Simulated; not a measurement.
Bh V, 103 electrons, occupied as [Rn] 5f14 6d3 (the NIST ground configuration). Method: non-relativistic Kohn-Sham, exchange-only PBE, spin-polarised, spherical densities, point nucleus; open shells are filled with parallel spins first (spin-orbit coupling, left out, can overturn this in heavy ions); relativity is left out, which matters for an element this heavy; computed with a radial shooting solver on a logarithmic mesh with Libxc functionals.

Radial electron density D(r) = 4 pi r^2 rho(r):

| r (bohr) | D(r) (e/bohr) | spin D(r) |
|---|---|---|
| 0.0009912 | 8.874 | -0.0000415 |
| 0.001154 | 11.62 | -0.0000543 |
| 0.001343 | 15.12 | -0.0000707 |
| 0.001564 | 19.54 | -0.0000914 |
| 0.001806 | 24.75 | -0.000116 |
| 0.002103 | 31.49 | -0.000147 |
| 0.002448 | 39.64 | -0.000186 |
| 0.002827 | 48.77 | -0.000228 |
| 0.003291 | 59.88 | -0.000281 |
| 0.003831 | 72.35 | -0.000340 |
| 0.004424 | 85.11 | -0.000402 |
| 0.005151 | 98.97 | -0.000472 |
| 0.005996 | 112.4 | -0.000544 |
| 0.006981 | 124.2 | -0.000616 |
| 0.008062 | 132.9 | -0.000683 |
| 0.009385 | 138.5 | -0.000751 |
| 0.01093 | 139.9 | -0.000812 |
| 0.01262 | 137.9 | -0.000847 |
| 0.01469 | 134.0 | -0.000805 |
| 0.0171 | 131.1 | -0.000538 |
| 0.01975 | 132.6 | 0.000221 |
| 0.02299 | 141.1 | 0.00216 |
| 0.02677 | 157.1 | 0.00634 |
| 0.03116 | 177.4 | 0.0143 |
| 0.03599 | 194.8 | 0.0270 |
| 0.04189 | 204.3 | 0.0471 |
| 0.04877 | 201.6 | 0.0733 |
| 0.05632 | 191.0 | 0.0995 |
| 0.06557 | 181.0 | 0.119 |
| 0.07633 | 182.0 | 0.119 |
| 0.08816 | 193.7 | 0.0910 |
| 0.1026 | 205.6 | 0.0383 |
| 0.1195 | 201.6 | -0.0108 |
| 0.1391 | 179.1 | -0.0150 |
| 0.1606 | 155.9 | 0.0439 |
| 0.187 | 148.7 | 0.144 |
| 0.2177 | 158.2 | 0.202 |
| 0.2514 | 160.9 | 0.159 |
| 0.2927 | 138.0 | 0.0453 |
| 0.3407 | 97.45 | 0.00115 |
| 0.3935 | 68.22 | 0.122 |
| 0.4581 | 61.25 | 0.346 |
| 0.5333 | 66.98 | 0.438 |
| 0.6209 | 65.83 | 0.260 |
| 0.717 | 53.78 | -0.00437 |
| 0.8347 | 37.59 | -0.0385 |
| 0.9718 | 25.68 | 0.402 |
| 1.122 | 19.21 | 1.16 |
| 1.307 | 14.69 | 1.94 |
| 1.521 | 10.51 | 2.31 |
| 1.757 | 6.757 | 2.15 |
| 2.045 | 3.647 | 1.60 |
| 2.381 | 1.683 | 0.966 |
| 2.771 | 0.6634 | 0.470 |
| 3.201 | 0.2343 | 0.192 |
| 3.726 | 0.06353 | 0.0577 |
| 4.338 | 0.01306 | 0.0125 |
| 5.01 | 0.002120 | 0.00208 |
| 5.832 | 0.0002080 | 0.000207 |

D(r) has 5 maxima, at r = 0.0107, 0.0436, 0.108, 0.240, 0.569 bohr, and minima at 0.0177, 0.0699, 0.183, 0.444 bohr, inside which lie 1.88, 11.36, 31.74, 61.87 electrons.

Run time: the calculation behind this took 0.43 s of wall time on one thread of Intel Xeon Platinum 8259CL. The host was shared, so the time is rough.
